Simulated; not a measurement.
**Nudged elastic band run: CH$_{9}$FOSi$_{2}$**

The input (input.yaml):

```yaml
crystal:
  periodic: [false, false, false]
  atoms:
    - { symbol: Si, position_ang: [-0.611079, -0.2166, 1.146029] }
    - { symbol: Si, position_ang: [1.207271, -1.585891, 0.477372] }
    - { symbol: O, position_ang: [-1.656366, 0.167485, -0.10411] }
    - { symbol: C, position_ang: [-1.460841, 1.104619, -1.148043] }
    - { symbol: H, position_ang: [-0.106022, 0.989296, 1.896585] }
    - { symbol: H, position_ang: [-1.431355, -1.066501, 2.075059] }
    - { symbol: H, position_ang: [1.913544, 0.709957, -0.437032] }
    - { symbol: F, position_ang: [1.434995, 1.518077, -0.542907] }
    - { symbol: H, position_ang: [0.775543, -2.625981, -0.520111] }
    - { symbol: H, position_ang: [2.346895, -0.828375, -0.191516] }
    - { symbol: H, position_ang: [1.840717, -2.259603, 1.667046] }
    - { symbol: H, position_ang: [-0.611182, 0.82847, -1.808777] }
    - { symbol: H, position_ang: [-2.390039, 1.140096, -1.753163] }
    - { symbol: H, position_ang: [-1.252182, 2.124851, -0.756434] }
magnetization:
  spin_polarized: true
basis:
  gaussian: { orbitals: def2-SVP }
hamiltonian:
  xc: pbe
  dispersion: d4
neb:
  order_check: false
  images: 5
  f_tol: 0.05
  max_iterations: 60
  final_atoms:
    - { symbol: Si, position_ang: [-0.50686662, 1.10218297, 1.47907742] }
    - { symbol: Si, position_ang: [1.61161617, -1.70879254, -0.35037165] }
    - { symbol: O, position_ang: [-0.83695477, 0.16952816, 0.13870569] }
    - { symbol: C, position_ang: [-1.32835329, 0.67775887, -1.09310641] }
    - { symbol: H, position_ang: [-1.64466377, 2.04705501, 1.73901116] }
    - { symbol: H, position_ang: [-0.22562318, 0.14535105, 2.58781242] }
    - { symbol: H, position_ang: [2.09296236, -0.33416134, 0.0163164] }
    - { symbol: F, position_ang: [0.82044776, 2.02859924, 1.22930466] }
    - { symbol: H, position_ang: [0.78740911, -1.6534548, -1.60532209] }
    - { symbol: H, position_ang: [2.81003248, -2.58415389, -0.60795591] }
    - { symbol: H, position_ang: [0.81612522, -2.30488108, 0.77504665] }
    - { symbol: H, position_ang: [-0.50877719, 1.11590873, -1.703514] }
    - { symbol: H, position_ang: [-1.77836084, -0.1585743, -1.6647479] }
    - { symbol: H, position_ang: [-2.10909444, 1.45753392, -0.94025843] }
  initial_path:
    images:
      - { positions_ang: [[-0.611079, -0.2166, 1.146029], [1.207271, -1.585891, 0.477372], [-1.656366, 0.167485, -0.10411], [-1.460841, 1.104619, -1.148043], [-0.106022, 0.989296, 1.896585], [-1.431355, -1.066501, 2.075059], [1.913544, 0.709957, -0.437032], [1.434995, 1.518077, -0.542907], [0.775543, -2.625981, -0.520111], [2.346895, -0.828375, -0.191516], [1.840717, -2.259603, 1.667046], [-0.611182, 0.82847, -1.808777], [-2.390039, 1.140096, -1.753163], [-1.252182, 2.124851, -0.756434]] }
      - { positions_ang: [[-0.49325591, -0.09151283, 1.0685178], [1.329709, -1.5936779, 0.44996144], [-1.58045391, 0.21576541, -0.12883164], [-1.51979757, 1.14959992, -1.16548433], [-0.05043052, 1.05676626, 1.89318889], [-1.28780172, -1.00782222, 1.92683836], [1.72526608, 0.53602155, -0.31524655], [1.26778389, 1.45078153, -0.43200109], [0.85365647, -2.60252226, -0.53662719], [2.56987901, -1.07862427, -0.09416293], [1.72250662, -2.24586365, 1.68449628], [-0.68857114, 0.94773784, -1.85468073], [-2.45791422, 1.09577308, -1.72573523], [-1.39067708, 2.16747756, -0.77023509]] }
      - { positions_ang: [[-0.37543283, 0.03357434, 0.9910066], [1.45214701, -1.6014648, 0.42255087], [-1.50454182, 0.26404582, -0.15355329], [-1.57875414, 1.19458084, -1.18292566], [0.00516095, 1.12423651, 1.88979278], [-1.14424843, -0.94914345, 1.77861773], [1.53698815, 0.3620861, -0.19346109], [1.10057278, 1.38348605, -0.32109518], [0.93176993, -2.57906352, -0.55314338], [2.79286301, -1.32887355, 0.00319013], [1.60429625, -2.23212431, 1.70194657], [-0.76596027, 1.06700568, -1.90058445], [-2.52578944, 1.05145016, -1.69830745], [-1.52917216, 2.21010412, -0.78403618]] }
      - { positions_ang: [[-0.25760974, 0.15866151, 0.9134954], [1.57458501, -1.6092517, 0.39514031], [-1.42862974, 0.31232623, -0.17827493], [-1.63771071, 1.23956175, -1.20036699], [0.06075243, 1.19170677, 1.88639668], [-1.00069515, -0.89046467, 1.63039709], [1.34871023, 0.18815064, -0.07167564], [0.93336167, 1.31619058, -0.21018927], [1.0098834, -2.55560479, -0.56965957], [3.01584702, -1.57912282, 0.1005432], [1.48608587, -2.21838496, 1.71939685], [-0.84334941, 1.18627352, -1.94648818], [-2.59366465, 1.00712724, -1.67087968], [-1.66766724, 2.25273068, -0.79783727]] }
      - { positions_ang: [[-0.34069537, 0.47316866, 1.10202274], [1.58692873, -1.64243198, 0.14663632], [-1.23140475, 0.26472688, -0.07261473], [-1.53459157, 1.05229413, -1.16461346], [-0.50771964, 1.47682285, 1.83726817], [-0.74233783, -0.54519277, 1.94953553], [1.59679427, 0.01404665, -0.04234496], [0.8957237, 1.55366013, 0.26964204], [0.9357253, -2.25488812, -0.91488041], [2.94724217, -1.91413318, -0.13562317], [1.26276565, -2.247217, 1.40461345], [-0.73182534, 1.16281859, -1.86549679], [-2.32189671, 0.61856006, -1.66883575], [-1.81480964, 1.9876651, -0.84531099]] }
      - { positions_ang: [[-0.42378099, 0.78767582, 1.29055008], [1.59927245, -1.67561226, -0.10186766], [-1.03417976, 0.21712752, 0.03304548], [-1.43147243, 0.8650265, -1.12885994], [-1.0761917, 1.76193893, 1.78813967], [-0.48398051, -0.19992086, 2.26867397], [1.84487832, -0.16005734, -0.01301428], [0.85808573, 1.79112968, 0.74947335], [0.86156721, -1.95417146, -1.26010125], [2.87863733, -2.24914353, -0.37178954], [1.03944544, -2.27604904, 1.08983005], [-0.62030126, 1.13936366, -1.78450539], [-2.05012878, 0.22999288, -1.66679183], [-1.96195204, 1.72259951, -0.89278471]] }
      - { positions_ang: [[-0.50686662, 1.10218297, 1.47907742], [1.61161617, -1.70879254, -0.35037165], [-0.83695477, 0.16952816, 0.13870569], [-1.32835329, 0.67775887, -1.09310641], [-1.64466377, 2.04705501, 1.73901116], [-0.22562318, 0.14535105, 2.58781242], [2.09296236, -0.33416134, 0.0163164], [0.82044776, 2.02859924, 1.22930466], [0.78740911, -1.6534548, -1.60532209], [2.81003248, -2.58415389, -0.60795591], [0.81612522, -2.30488108, 0.77504665], [-0.50877719, 1.11590873, -1.703514], [-1.77836084, -0.1585743, -1.6647479], [-2.10909444, 1.45753392, -0.94025843]] }
```

Command:

```bash
$ dft run input.yaml --threads 4 --pin off --max-ram 5120MiB --backend cpu --events-out ev --progress --plain --runs-dir out
```

Output, in part (warnings, iteration lines, the closing report on the highest movable image, with atoms numbered from 0):

```
NEB end point (image 0): max|allowed force component| = 2.251e-2 eV/Å (the criterion of neb.relax_end_points is 1.000e-2)
NEB end point (image 6): max|allowed force component| = 6.725e-3 eV/Å (the criterion of neb.relax_end_points is 1.000e-2)
NEB iter   1: max|band force component| = 6.370e0 eV/Å  barrier→ = 2.8782 eV  barrier← = 4.2840 eV  Δτ_max = 0.1983 Å  (208 SCF iters)
NEB iter   2: max|band force component| = 3.586e0 eV/Å  barrier→ = 1.3535 eV  barrier← = 2.7593 eV  Δτ_max = 0.2000 Å  (168 SCF iters)
NEB iter   3: max|band force component| = 1.986e0 eV/Å  barrier→ = 0.9755 eV  barrier← = 2.3813 eV  Δτ_max = 0.2000 Å  (165 SCF iters)
NEB iter   4: max|band force component| = 1.239e0 eV/Å  barrier→ = 0.7756 eV  barrier← = 2.1814 eV  Δτ_max = 0.2000 Å  (156 SCF iters)
NEB iter   5: max|band force component| = 1.186e0 eV/Å  barrier→ = 0.8213 eV  barrier← = 2.2271 eV  Δτ_max = 0.1996 Å  (150 SCF iters)
NEB iter   6: max|band force component| = 6.267e-1 eV/Å  barrier→ = 0.6484 eV  barrier← = 2.0543 eV  Δτ_max = 0.2000 Å  (156 SCF iters)
NEB iter   7: max|band force component| = 1.928e0 eV/Å  barrier→ = 0.4489 eV  barrier← = 1.8548 eV  Δτ_max = 0.1009 Å  (156 SCF iters)
NEB iter   8: max|band force component| = 4.106e-1 eV/Å  barrier→ = 0.3838 eV  barrier← = 1.7896 eV  CI = image 2  Δτ_max = 0.2000 Å  (151 SCF iters)
NEB iter   9: max|band force component| = 1.007e0 eV/Å  barrier→ = 0.6147 eV  barrier← = 2.0205 eV  CI = image 2  Δτ_max = 0.2000 Å  (162 SCF iters)
NEB iter  10: max|band force component| = 1.005e0 eV/Å  barrier→ = 0.9095 eV  barrier← = 2.3154 eV  CI = image 2  Δτ_max = 0.2000 Å  (149 SCF iters)
NEB iter  11: max|band force component| = 9.493e-1 eV/Å  barrier→ = 1.0745 eV  barrier← = 2.4803 eV  CI = image 2  Δτ_max = 0.1983 Å  (150 SCF iters)
NEB iter  12: max|band force component| = 4.085e-1 eV/Å  barrier→ = 1.0633 eV  barrier← = 2.4692 eV  CI = image 2  Δτ_max = 0.2000 Å  (147 SCF iters)
NEB iter  13: max|band force component| = 4.567e-1 eV/Å  barrier→ = 1.0670 eV  barrier← = 2.4728 eV  CI = image 2  Δτ_max = 0.1998 Å  (150 SCF iters)
NEB iter  14: max|band force component| = 2.233e-1 eV/Å  barrier→ = 1.0398 eV  barrier← = 2.4456 eV  CI = image 2  Δτ_max = 0.2000 Å  (150 SCF iters)
NEB iter  15: max|band force component| = 3.498e-1 eV/Å  barrier→ = 1.0193 eV  barrier← = 2.4251 eV  CI = image 2  Δτ_max = 0.1001 Å  (151 SCF iters)
NEB iter  16: max|band force component| = 1.713e-1 eV/Å  barrier→ = 1.0240 eV  barrier← = 2.4298 eV  CI = image 2  Δτ_max = 0.1998 Å  (153 SCF iters)
NEB iter  17: max|band force component| = 1.898e-1 eV/Å  barrier→ = 1.0226 eV  barrier← = 2.4285 eV  CI = image 2  Δτ_max = 0.0995 Å  (151 SCF iters)
NEB iter  18: max|band force component| = 1.309e-1 eV/Å  barrier→ = 1.0178 eV  barrier← = 2.4236 eV  CI = image 2  Δτ_max = 0.0389 Å  (157 SCF iters)
NEB iter  19: max|band force component| = 1.328e-1 eV/Å  barrier→ = 1.0154 eV  barrier← = 2.4212 eV  CI = image 2  Δτ_max = 0.0194 Å  (156 SCF iters)
NEB iter  20: max|band force component| = 1.153e-1 eV/Å  barrier→ = 1.0141 eV  barrier← = 2.4199 eV  CI = image 2  Δτ_max = 0.0194 Å  (146 SCF iters)
NEB iter  21: max|band force component| = 8.805e-2 eV/Å  barrier→ = 1.0130 eV  barrier← = 2.4189 eV  CI = image 2  Δτ_max = 0.0195 Å  (146 SCF iters)
NEB iter  22: max|band force component| = 7.358e-2 eV/Å  barrier→ = 1.0121 eV  barrier← = 2.4179 eV  CI = image 2  Δτ_max = 0.0194 Å  (146 SCF iters)
NEB iter  23: max|band force component| = 4.965e-2 eV/Å  barrier→ = 1.0114 eV  barrier← = 2.4172 eV  CI = image 2  Δτ_max = 0.0194 Å  (144 SCF iters)
NEB iter  24: max|band force component| = 5.212e-2 eV/Å  barrier→ = 1.0109 eV  barrier← = 2.4167 eV  CI = image 2  Δτ_max = 0.0388 Å  (33 SCF iters)
NEB iter  25: max|band force component| = 8.645e-2 eV/Å  barrier→ = 1.0104 eV  barrier← = 2.4162 eV  CI = image 2  Δτ_max = 0.0194 Å  (148 SCF iters)
NEB iter  26: max|band force component| = 9.281e-2 eV/Å  barrier→ = 1.0102 eV  barrier← = 2.4161 eV  CI = image 2  Δτ_max = 0.0097 Å  (146 SCF iters)
NEB iter  27: max|band force component| = 7.853e-2 eV/Å  barrier→ = 1.0101 eV  barrier← = 2.4159 eV  CI = image 2  Δτ_max = 0.0097 Å  (131 SCF iters)
NEB iter  28: max|band force component| = 3.877e-2 eV/Å  barrier→ = 1.0100 eV  barrier← = 2.4158 eV  CI = image 2  Δτ_max = 0.0187 Å  (248 SCF iters)
NEB iter  29: max|band force component| = 3.800e-2 eV/Å  barrier→ = 1.0098 eV  barrier← = 2.4157 eV  CI = image 2  Δτ_max = 0.0000 Å  (65 SCF iters)
Total energy: -21677.90523568 eV, -796.6483235995 hartree
Atom 0 at    -0.262349     0.079649     0.748347 Å, force    -0.004242    -0.000126    -0.005320 eV/Å
Atom 1 at     1.636482    -1.692208     0.529925 Å, force     0.005486     0.006136    -0.002421 eV/Å
Atom 2 at    -1.532263     0.377703    -0.287566 Å, force     0.004793    -0.005452    -0.005246 eV/Å
Atom 3 at    -1.719136     1.453138    -1.192393 Å, force    -0.001109     0.000347     0.003522 eV/Å
Atom 4 at     0.061231     1.049239     1.844624 Å, force    -0.000049    -0.000924    -0.000072 eV/Å
Atom 5 at    -0.824166    -1.165271     1.398796 Å, force    -0.002418     0.001867     0.002069 eV/Å
Atom 6 at     1.366311    -0.014009    -0.156409 Å, force    -0.000731    -0.004921    -0.000359 eV/Å
Atom 7 at     1.008453     1.065023    -0.479525 Å, force    -0.003047     0.000459     0.004182 eV/Å
Atom 8 at     0.862010    -2.820649    -0.087617 Å, force    -0.001892     0.002921     0.000243 eV/Å
Atom 9 at     3.044310    -1.701139    -0.021068 Å, force     0.001417    -0.002875     0.000499 eV/Å
Atom 10 at     1.710359    -1.854889     2.023620 Å, force     0.000586    -0.000012     0.001643 eV/Å
Atom 11 at    -0.761821     1.777604    -1.649926 Å, force    -0.000271    -0.000923    -0.001408 eV/Å
Atom 12 at    -2.410852     1.119995    -1.993101 Å, force    -0.001501     0.000383     0.003074 eV/Å
Atom 13 at    -2.178670     2.325714    -0.677708 Å, force     0.002977     0.003119    -0.000407 eV/Å
Dipole moment:    -0.001979     0.081777    -0.058663 e Å
```

The forces met the threshold. The band force fell under the threshold earlier too, but the program's further tests of the path sent the band on. Neighbouring images differ by up to 2.1 eV, so the band resolves the path poorly. A vibrational analysis at the climbing image gives one clearly imaginary mode, 811i cm⁻¹: a first-order saddle point. The orbitals were unrestricted but ended closed-shell.

Final band (atoms are numbered from 1 in the order of the input):

```tsv
image	path coordinate (Å)	energy (kcal/mol)	Si1–Si2 (Å)	H7–F8 (Å)	Si1–F8 (Å)
0	0.00	0.0	2.37	0.95	3.17
1	1.56	1.8	2.38	0.95	2.90
2	3.12	23.3	2.61	1.18	2.02
3	4.93	-24.9	3.56	2.07	1.65
4	6.73	-30.3	3.98	2.65	1.64
5	8.53	-31.1	4.01	2.85	1.64
6	10.33	-32.4	3.97	2.95	1.64
```

Time of the run: 8.3 min on 4 threads of Arm Neoverse N1, with other jobs on the host, peak memory 0.23 GiB.
